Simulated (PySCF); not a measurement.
# ¹⁷O chemical shifts

A single conformation, no solvent model, relativity neglected, equivalent nuclei averaged. GIAO PBE0/pcSseg-1 shieldings; GFN2-xTB geometry; PySCF.

Shieldings were converted by a linear fit to measured shifts: ¹⁷O (scatter 10.7 ppm rms, 12.2 ppm with the 3 outliers that the fit left out vs liquid water, solution or neat liquid). Occasional misses reach two or three times the rms, and more in compound classes unlike the fitted ones.

Task: Give the ¹⁷O shifts of `CCC(O)CC`, `CCCCOC`, `N#C[Si]1(O[SiH3])CC=CC1`, `CO[C@H](F)[SiH2][SiH2]F`.

Result: 
```
               compound            environment  δ (ppm)
               CCC(O)CC         alcohol oxygen     11.1
                 CCCCOC           ether oxygen    -26.6
N#C[Si]1(O[SiH3])CC=CC1  oxygen bonded to 2 Si    -12.6
CO[C@H](F)[SiH2][SiH2]F           ether oxygen     41.7
```

Task: Match the shifts 496.2, 107.2, 24.5, -13.1 ppm to `C=CC/P=P/CCOC`, `C#CC(=O)[C@@H]1C[SiH2][Si@H]1N`, `CCC[C@@H](C)O`, `C=CC[P@](C)(=O)P`.

Result: 496.2: C#CC(=O)[C@@H]1C[SiH2][Si@H]1N (ketone oxygen); 107.2: C=CC[P@](C)(=O)P (P=O oxygen); 24.5: CCC[C@@H](C)O (alcohol oxygen); -13.1: C=CC/P=P/CCOC (ether oxygen).

Cost: 8 timed runs behind this (PBE0/pcSseg-1 NMR shielding; inputs of 15 to 21 atoms) took 21 to 95 s of wall time each (median 46 s), on one thread of various Arm Neoverse and Intel Xeon processors (where recorded). Some hosts were shared, so the times are rough.
